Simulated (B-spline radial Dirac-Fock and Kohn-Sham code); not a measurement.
Characteristic X-ray lines: Ac

System: the Ac atom, [Rn] 6d1 7s2.

Input file task.json (cfg lists n, l and occupation; rrms is the nuclear radius in fm):

```json
{"items": [{
  "Z": 89,
  "q": 0,
  "cfg": [[1, 0, 2], [2, 0, 2], [2, 1, 6], [3, 0, 2], [3, 1, 6], [3, 2, 10], [4, 0, 2], [4, 1, 6], [4, 2, 10], [4, 3, 14], [5, 0, 2], [5, 1, 6], [5, 2, 10], [6, 0, 2], [6, 1, 6], [6, 2, 1], [7, 0, 2]],
  "A": 227,
  "rrms": 5.6697,
  "do": ["binding"],
  "screen": [6, 2]
}]}
```

Command: `python xray_run.py task.json out`

Level of theory: ΔSCF Dirac-Fock with Breit, self-energy and vacuum polarisation, finite nucleus, configuration average; a radial finite-basis atomic code. A line energy is the difference of two single-hole energies; the list is a selection of electric-dipole transitions between resolved j subshells. Electron correlation is not included.

```
 line  energy (eV)  wavelength (Å)  tabulated (eV)  difference (eV)
 K-N3     105821.7         0.11716        105832.0            -10.3
 K-N2     105630.5         0.11738        105644.0            -13.5
 K-M3     102829.1         0.12057        102841.0            -11.9
 K-M2     102089.0         0.12145        102101.0            -12.0
 K-L3      90881.4         0.13642         90886.0             -4.6
 K-L2      87669.7         0.14142         87675.0             -5.3
L1-O3      19676.5         0.63011         19678.0             -1.5
L2-O4      18997.6         0.65263         18997.0             +0.6
L1-N3      18922.3         0.65523         18922.0             +0.3
L1-N2      18731.1         0.66192         18734.0             -2.9
L2-N4      18401.2         0.67378         18405.0             -3.8
L2-N1      17805.9         0.69631         17812.0             -6.1
L1-M3      15929.7         0.77832         15931.0             -1.3
L3-O5      15792.1         0.78510               –                –
L2-M4      15710.4         0.78919         15711.0             -0.6
L3-O1      15591.5         0.79520         15598.0             -6.5
L3-N5      15224.9         0.81435         15230.0             -5.1
L1-M2      15189.6         0.81625         15191.0             -1.4
L3-N4      15189.4         0.81625         15194.0             -4.6
L3-N1      14594.1         0.84955         14601.0             -6.9
L2-M1      14072.7         0.88103         14082.0             -9.3
L3-M5      12649.1         0.98018         12651.0             -1.9
L3-M4      12498.6         0.99198         12500.0             -1.4
L3-M1      10860.9          1.1416         10871.0            -10.1
M3-N5       3277.2          3.7833          3275.0             +2.2
M4-N6       3055.0          4.0584          3054.0             +1.0
M5-N7       2913.1          4.2561          2912.0             +1.1
M5-N6       2904.5          4.2686          2903.0             +1.5
M5-N3       2291.2          5.4114          2295.0             -3.8
M4-N2       2250.4          5.5093          2258.0             -7.6
```

The tabulated energies are for the element in its standard state (xraylib 4.2 line table). The largest relative deviation is 0.33 %.

Values without a named source are computed, but for edge energies of neutral atoms, which are taken from tables.
